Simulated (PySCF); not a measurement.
## Astatine: a sound run and one with changed settings

Sound run: At [Xe] 4f14 5d10 6s2 6p5, At⁺ [Xe] 4f14 5d10 6s2 6p4. All numbers are calculated (PySCF 2.14, a scalar-relativistic core potential, in aug-cc-pVDZ-PP with ECP60MDF (5s4p3d, 32 functions)). In the sound run the correlated levels freeze 5s2 5p6 5d10 outside the core potential. The sound run starts from symmetry-adapted Hartree-Fock orbitals and uses a fine grid where one is needed.

Changed run: all electrons correlated in a basis built for the valence shell.

```json
{"species": "At", "method": "MP2", "sound run (hartree)": "-261.42511", "changed run (hartree)": "-261.46096", "converged": "yes"}
{"species": "At⁺", "method": "MP2", "sound run (hartree)": "-261.07389", "changed run (hartree)": "-261.10721", "converged": "yes"}
```

Ionisation energy of At:

```
 method  sound run (eV)  changed run (eV)
    UHF           9.027             9.027
    MP2           9.557             9.626
SCS-MP2           9.541             9.576
```

A valence basis has no tight correlating functions, so it recovers only part of the core correlation, and not evenly between atom and ion.

For comparison, NIST gives 9.318 eV between the lowest levels.

Timing: 12 of the runs behind this (PySCF) took 0.01 to 0.67 s of wall time each (median 0.16 s), on one thread of Arm Neoverse V1. The hosts were shared with other jobs. Work shared with other runs, such as the integrals, isn't counted.
